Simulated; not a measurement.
Complexes of Co with 7 d electrons: gap (eV) at several levels, gas phase, relaxed structures. HOMO and LUMO are taken over both spins. Levels of anions in sets without diffuse functions are rough. Names give formal oxidation states. A dash marks a value that wasn't run or was left out as unsound. The structures are stationary points that may keep the symmetry of their start. Remarks come from the PBE and PBE0 runs and from stability tests at other levels; not every state was tested. A HOMO above zero means that the electron is unbound at that level and held by the basis, or that self-interaction error raises the level; the energy of removing that electron tells which.

```csv
species,state,geometry,PBE-D4/def2-SVP,PBE-D4/def2-TZVP,PBE0-D4/def2-SVP,PBE0-D4/def2-TZVP,remarks
Co tetrapyrazinoporphyrazine (C24H8CoN16),doublet,PBE-D4/def2-SVP,0.67,0.52,2.62,2.58,–
CoF2,quartet,r2SCAN-D4/def2-TZVP,0.29,0.44,4.87,4.96,–
[Co(en)(ox)2]2- (C6H8CoN2O8²⁻),quartet,r2SCAN-D4/def2-SVP,1.06,1.06,5.44,5.20,"no other spin run, HOMO above zero at PBE or PBE0"
[Co(tn)2]2+ (C6H20CoN4²⁺),quartet,PBE-D4/def2-SVP,1.59,1.58,6.34,6.19,–
Co(tmeda)(acac)2 (C16H30CoN2O4),quartet,PBE-D4/def2-SVP,0.76,0.73,5.08,5.02,doublet lower at PBE
cis-[Co(py)2(ox)2]2- (C14H10CoN2O8²⁻),quartet,PBE-D4/def2-SVP,0.44,0.46,2.49,2.70,"no other spin run, HOMO above zero at PBE or PBE0, spin-contaminated (⟨S²⟩ up to 3.97)"
Co(NH2)2 (CoN2H4),quartet,PBE0-D4/def2-TZVP,0.30,0.48,3.62,3.76,–
Co(NCS)2(THF)2 (C10H16CoN2O2S2),doublet,PBE-D4/def2-SVP,0.60,0.56,3.93,3.84,"quartet lower at PBE0, spin-contaminated (⟨S²⟩ up to 0.91)"
trans-Co(H2O)2(acac)2 (C10H18CoO6),quartet,r2SCAN-D4/def2-SVP,0.57,0.56,5.02,5.01,doublet lower at PBE
CoBr2,quartet,PBE0-D4/def2-TZVP,0.81,0.52,4.63,4.60,–
```

**Question.** Estimate the column for r2SCAN-D4/def2-TZVP.

**Answer.** Co tetrapyrazinoporphyrazine (C24H8CoN16) 1.57; CoF2 1.43; [Co(en)(ox)2]2- (C6H8CoN2O8²⁻) 2.08; [Co(tn)2]2+ (C6H20CoN4²⁺) 2.72; Co(tmeda)(acac)2 (C16H30CoN2O4) 1.78; cis-[Co(py)2(ox)2]2- (C14H10CoN2O8²⁻) 0.82; Co(NH2)2 (CoN2H4) 1.50; trans-Co(H2O)2(acac)2 (C10H18CoO6) 1.58; CoBr2 1.66.

Timing: 87 timed runs behind this (inputs of 3 to 53 atoms) needed 2.1 s to 4.1 min of wall time each (median 18 s), on 2 to 8 threads of various AMD EPYC, Arm Neoverse and Intel Xeon processors, plus one NVIDIA H100 GPU for 60 of the runs. Of these: PBE-D4/def2-SVP single point (10 runs, 3 to 53 atoms), 2.8 to 20 s each on 2 to 8 threads, plus one NVIDIA H100 GPU for 6 of the runs; r2SCAN-D4/def2-SVP relaxation (2 runs, 25 to 35 atoms), 3.3 to 4.1 min each on 2 to 8 threads, plus one NVIDIA H100 GPU for one of the runs. Each time covers all that its run computed. The hosts and some GPUs were shared, so the times are rough. The program was a development build.
